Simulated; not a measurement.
Reactions of CH6FNSiTe, SMILES `C[Te][SiH](N)F`.

Calculated with an electronic-structure code (gas phase, PBE0-D4/def2-TZVP geometries, no zero-point term in ΔE). CBS: MP2 limit from def2 TZ/QZ plus the TZ coupled-cluster correction, frozen cores. This one scheme is used for every species, atoms too. Functionals use def2-TZVPP. No spin–orbit coupling; open shells (•) take unrestricted orbitals. Spin–orbit coupling would lower the free atoms: a little for C, F, Si; strongly for Te. def2 core potentials past Kr. Bonds to As, Te are less sure, by a few kJ/mol each and by 10 to 20 or more in all where they break to atoms, as the def2 sets lack core-valence functions. Scalar relativity is left out up to krypton. One conformer a species, not always the lowest.

```tsv
reaction	PBE0-D4 (eV)	CCSD/CBS(def2) (eV)	PBE-D4 (eV)	CCSD(T)/CBS(def2) (eV)
`C[Te][SiH](N)F` + `[AlH2][SiH3]` → `C[Te][AlH][SiH3]` + `N[SiH2]F`	-0.80	-0.82	-0.79	-0.83
`C[Te][SiH](N)F` + CH₄ → `C[Te]C` + `N[SiH2]F`	1.05	0.94	1.04	0.95
`C[Te][SiH](N)F` + `O[SiH3]` → `C[Te][SiH2]O` + `N[SiH2]F`	-0.06	-0.07	-0.07	-0.07
`C[Te][SiH](N)F` + `C[Si](N)(Cl)Cl` → `N[SiH](F)[Si](N)(Cl)Cl` + `C[Te]C`	1.09	1.12	1.00	1.11
`C[Te][SiH](N)F` + `CBOC` → `CBO[SiH](N)F` + `C[Te]C`	-1.03	-1.24	-0.96	-1.22
`C[Te][SiH](N)F` → C• + F• + 6 H• + N• + Si• + Te•	39.72	39.53	40.45	40.16
`C[Te][SiH](N)F` + H₂O → `C[Te][SiH](O)F` + NH₃	-0.40	-0.42	-0.41	-0.41
`C[Te][SiH](N)F` + `[SiH3][SiH3]` → `C[Te][SiH2][SiH3]` + `N[SiH2]F`	-0.09	-0.12	-0.08	-0.12
`C[Te][SiH](N)F` + `O[AsH2]` → `C[Te][AsH]O` + `N[SiH2]F`	-0.17	-0.16	-0.22	-0.18
`C[Te][SiH](N)F` + `BF` → `C[Te]BF` + `N[SiH2]F`	-0.06	-0.04	-0.11	-0.06
```

Largest T1 diagnostic: 0.013, for `BF`.

Wall-clock times of runs on species here (3 to 13 atoms): PBE-D4/def2-TZVPP single point (21 runs), 0.25 to 4.5 s each on 2 to 4 threads, plus one NVIDIA H100 GPU for 2 of the runs; PBE0-D4/def2-TZVP vibrational analysis (14 runs), 0.8 s to 3.5 min each on 2 to 4 threads. They ran on various AMD EPYC and Arm Neoverse processors (where recorded). Some hosts and some GPUs were shared, and the program was a development build.
